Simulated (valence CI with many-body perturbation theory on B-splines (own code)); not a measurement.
# Fm⁹⁴⁺: calculated level list

Method: valence CI with perturbative core correlation (CI+MBPT): four valence electrons over a frozen Dirac-Fock core [He], radial functions for each j: 9 s, 9 p, 8 d, 6 f, 3 g, 1 h, with the one-electron correlation potential Σ1 (screened to all orders), the two-electron term Σ2, the three-electron term Σ3, Breit, model QED; selected single and double excitations, second order for the rest, scaled by the run's own slope (own B-spline code, finite nucleus).

No measured spectrum was set against this ion. As an estimate, large intervals hold to a few tenths of a per cent, small ones and those within an open d or f shell to about a per cent.

Levels 1 to 39 of 39, with energies above the lowest level, (2s^2 2p1/2^2) J=0. "Leading %" is the weight of the configuration and term that name the level; weights of strongly mixed levels are sums over their largest components and can fall short, so below about 35 % the name and the second component can differ from the true leading terms, or belong to a minority configuration. In the jj column 3d3/2^4 stands for four electrons in 3d with j = 3/2.

```tsv
No.	Configuration	Term	J	E (× 10³ cm⁻¹)	Leading %	Second component	g	Leading jj
1	2s2 2p2	3P	0	0.00	67	33 % 2s2 2p2 1S		2s^2 2p1/2^2 (100 %)
2	2s2 2p2	3P	1	49032	100		1.441	2s^2 2p1/2 2p3/2 (100 %)
3	2s2 2p2	1D	2	49147	66	34 % 2s2 2p2 3P	1.092	2s^2 2p1/2 2p3/2 (100 %)
4	2s 2p3	3P°	2	53132	50	24 % 2s 2p3 5S°	1.434	2s 2p1/2^2 2p3/2 (100 %)
5	2s 2p3	1P°	1	54234	32	29 % 2s 2p3 3D°	1.100	2s 2p1/2^2 2p3/2 (100 %)
6	2s2 2p2	3P	2	98754	66	34 % 2s2 2p2 1D	1.263	2s^2 2p3/2^2 (99 %)
7	2s2 2p2	1S	0	99560	67	33 % 2s2 2p2 3P		2s^2 2p3/2^2 (99 %)
8	2s 2p3	5S°	2	101910	51	46 % 2s 2p3 3D°	1.518	2s 2p1/2 2p3/2^2 (100 %)
9	2s 2p3	3D°	3	102270	100		1.254	2s 2p1/2 2p3/2^2 (100 %)
10	2s 2p3	3P°	0	103230	100			2s 2p1/2 2p3/2^2 (100 %)
11	2s 2p3	3S°	1	103500	54	44 % 2s 2p3 3D°	1.280	2s 2p1/2 2p3/2^2 (100 %)
12	2s 2p3	1D°	2	103510	74	21 % 2s 2p3 3D°	1.007	2s 2p1/2 2p3/2^2 (100 %)
13	2s 2p3	3P°	1	103580	65	33 % 2s 2p3 1P°	1.234	2s 2p1/2 2p3/2^2 (100 %)
14	2p4	3P	2	107850	67	33 % 2p4 1D	1.268	2p1/2^2 2p3/2^2 (99 %)
15	2p4	1S	0	108670	66	34 % 2p4 3P		2p1/2^2 2p3/2^2 (99 %)
16	2s 2p3	3P°	2	152410	50	21 % 2s 2p3 5S°	1.415	2s 2p3/2^3 (100 %)
17	2s 2p3	1P°	1	153510	34	27 % 2s 2p3 3D°	1.113	2s 2p3/2^3 (100 %)
18	2p4	3P	1	157260	100		1.442	2p1/2 2p3/2^3 (100 %)
19	2p4	1D	2	157370	67	33 % 2p4 3P	1.087	2p1/2 2p3/2^3 (100 %)
20	2s2 2p 3s	3P°	0	177970	100			2s^2 2p1/2 3s (100 %)
21	2s2 2p 3s	3P°	1	177990	67	33 % 2s2 2p 3s 1P°	1.261	2s^2 2p1/2 3s (100 %)
22	2s2 2p 3p	3D	1	179100	74	22 % 2s2 2p 3p 1P	0.593	2s^2 2p1/2 3p1/2 (100 %)
23	2s2 2p 3p	3P	0	179830	66	33 % 2s2 2p 3p 1S		2s^2 2p1/2 3p1/2 (99 %)
24	2s 2p2 3s	5P	1	181830	38	33 % 2s 2p2 3s 3S	1.943	2s 2p1/2^2 3s (100 %)
25	2s 2p2 3s	3P	0	182370	66	32 % 2s 2p2 3s 1S		2s 2p1/2^2 3s (99 %)
26	2s 2p2 3p	3P°	1	183090	33	19 % 2s 2p2 3p 5D°	1.275	2s 2p1/2^2 3p1/2 (100 %)
27	2s 2p2 3p	3P°	0	183130	54	38 % 2s 2p2 3p 5D°		2s 2p1/2^2 3p1/2 (100 %)
28	2s2 2p 3p	3D	2	193900	51	33 % 2s2 2p 3p 1D	1.119	2s^2 2p1/2 3p3/2 (100 %)
29	2s2 2p 3p	3P	1	193920	50	30 % 2s2 2p 3p 3S	1.489	2s^2 2p1/2 3p3/2 (100 %)
30	2s2 2p 3d	3F°	2	194660	75	20 % 2s2 2p 3d 1D°	0.717	2s^2 2p1/2 3d3/2 (100 %)
31	2s2 2p 3d	3D°	1	194890	50	33 % 2s2 2p 3d 1P°	0.821	2s^2 2p1/2 3d3/2 (100 %)
32	2s 2p2 3p	3P°	2	197740	35	16 % 2s 2p2 3p 5P°	1.438	2s 2p1/2^2 3p3/2 (89 %)
33	2s 2p2 3p	3D°	1	197870	29	22 % 2s 2p2 3p 1P°	1.147	2s 2p1/2^2 3p3/2 (100 %)
34	2s2 2p 3d	3F°	3	198110	45	33 % 2s2 2p 3d 1F°	1.071	2s^2 2p1/2 3d5/2 (100 %)
35	2s2 2p 3d	3P°	2	198130	43	32 % 2s2 2p 3d 3D°	1.296	2s^2 2p1/2 3d5/2 (89 %)
36	2s 2p2 3d	3D	1	198550	49	32 % 2s 2p2 3d 5F	0.480	2s 2p1/2^2 3d3/2 (100 %)
37	2s 2p2 3d	3D	2	198590	30	16 % 2s 2p2 3d 3F	1.063	2s 2p1/2^2 3d3/2 (100 %)
38	2s 2p2 3d	3D	3	201890	40	16 % 2s 2p2 3d 5D	1.298	2s 2p1/2^2 3d5/2 (100 %)
39	2s 2p2 3d	3D	2	202070	27	23 % 2s 2p2 3d 3F	1.042	2s 2p1/2^2 3d5/2 (100 %)
```

The ionisation energy to 2s2 2p 2P°_1/2 of the next ion comes out as 38436 eV (NIST: 38400 ± 400 eV (theoretical)). All 39 levels together are meant to be complete up to 202690 × 10³ cm⁻¹.

Timing: the calculation behind this took 14 s on one thread of Arm Neoverse V2. The host was shared with other jobs, which can slow a run.
